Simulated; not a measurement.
`O=CO[SiH3]` + `NBO` → `OBN[SiH3]` + `O=CO`  (ligand exchange at the Si–O bond)

Gas-phase electronic energies from the program, PBE0-D4/def2-TZVP geometries. CBS: MP2 limit from def2 TZ/QZ plus the TZ coupled-cluster correction, frozen cores. This one scheme is used for every species. Functionals use def2-TZVPP. B3LYP here is the variant with VWN-RPA as its local correlation; programs differ in this. One conformer a species, not always the lowest.

```json
{"level": "r2SCAN-D4", "ΔE (kcal/mol)": "7.8", "difference from CCSD(T)/CBS": "-0.2"}
{"level": "B3LYP-D4", "ΔE (kcal/mol)": "8.1", "difference from CCSD(T)/CBS": "0.1"}
{"level": "CAM-B3LYP-D4", "ΔE (kcal/mol)": "8.4", "difference from CCSD(T)/CBS": "0.4"}
{"level": "PBE", "ΔE (kcal/mol)": "7.2", "difference from CCSD(T)/CBS": "-0.8"}
{"level": "HF/def2-TZVPP", "ΔE (kcal/mol)": "9.0", "difference from CCSD(T)/CBS": "1.0"}
{"level": "MP2/def2-TZVPP", "ΔE (kcal/mol)": "7.9", "difference from CCSD(T)/CBS": "-0.1"}
{"level": "SCS-MP2/def2-TZVPP", "ΔE (kcal/mol)": "8.2", "difference from CCSD(T)/CBS": "0.2"}
{"level": "CCSD/def2-TZVPP", "ΔE (kcal/mol)": "8.0", "difference from CCSD(T)/CBS": "0.0"}
{"level": "HF/def2-QZVPP", "ΔE (kcal/mol)": "9.2", "difference from CCSD(T)/CBS": "1.2"}
{"level": "SCS-MP2/def2-QZVPP", "ΔE (kcal/mol)": "8.3", "difference from CCSD(T)/CBS": "0.3"}
{"level": "CCSD(T)/CBS", "ΔE (kcal/mol)": "8.0", "difference from CCSD(T)/CBS": "0"}
```

Largest T1 diagnostic among the species: 0.016.

In def2-TZVPP, CCSD(T) changes the Hartree–Fock value by −1.2 kcal/mol (the triples alone add −0.1 kcal/mol) and MP2 changes it by −1.1 kcal/mol. At CCSD(T), def2-SVP lies −1.3 kcal/mol from the extrapolated value and def2-TZVPP −0.1 kcal/mol.

CCSD(T)/CBS has its own doubt, a few kJ/mol and more with outer-core shells, so smaller differences from it don't rank the levels.

Wall times of runs on species here (5 to 10 atoms): PBE0-D4/def2-TZVPP single point (4 runs), 1.6 to 2.3 s each on 2 threads; B3LYP-D4/def2-TZVPP single point (4 runs), 2 to 3 s each on 2 threads; MP2/def2-QZVPP single point (2 runs), 14 to 18 s each on 2 threads; CCSD(T)/def2-QZVPP single point (2 runs), 6.5 s to 8 min each on 2 threads, plus one NVIDIA H100 GPU for one of the runs. They ran on various AMD EPYC, Arm Neoverse and Intel Xeon processors (where recorded). Some hosts and some GPUs were shared with other jobs. The program was a development build.
